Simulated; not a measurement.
Values are calculated unless marked as measured or tabulated.
Q: The table gives one normalised radial function P(r) = r R(r) of Fm29+ in [Xe] 4f14 5d3 (r in bohr). Code: a radial shooting solver on a logarithmic mesh with Libxc functionals. Model: scalar-relativistic Kohn-Sham, r2SCAN, spin-polarised, spherical densities, finite nucleus; open shells are filled with parallel spins first (spin-orbit coupling, left out, can overturn this in heavy ions); meta-GGA in the generalised Kohn-Sham scheme; Fermi nuclear charge, rms radius 5.89 fm (estimated from 0.836 A^(1/3) + 0.57 fm).

r	P
0.0005693	0.0036
0.0007413	0.0054
0.0009653	0.0082
0.001257	0.0124
0.001637	0.0188
0.002131	0.0282
0.002775	0.0422
0.003613	0.0627
0.004705	0.0924
0.006127	0.1341
0.007978	0.1906
0.01039	0.2632
0.01353	0.3486
0.01747	0.4321
0.02275	0.4934
0.02963	0.4868
0.03858	0.3599
0.05023	0.0808
0.06541	-0.3069
0.08517	-0.6320
0.1109	-0.6282
0.1444	-0.1351
0.188	0.6138
0.2448	0.9683
0.3188	0.4102
0.4118	-0.7202
0.5363	-1.5409
0.6983	-1.3954
0.9093	-0.6925
1.184	-0.1805
1.542	-0.0217
2.007	-0.0010

Which n and l does it have? It may be an empty orbital.

A: n = 5, l = 1: the number of nodes gives n - l - 1 = 3, the rise at small r (about r^(l+1), flatter next to the nucleus through relativity) gives l, and the extent must fit the shell. The curve is that of 5p up; the table hardly tells the two spins apart. 5p up: eigenvalue -1017.8 eV, 3 radial nodes at r = 0.0533, 0.152, 0.352 bohr, <r> = 0.597 bohr, 90 % of the charge inside 0.835 bohr.

The calculation behind this took 0.26 s on one thread (processor not recorded).
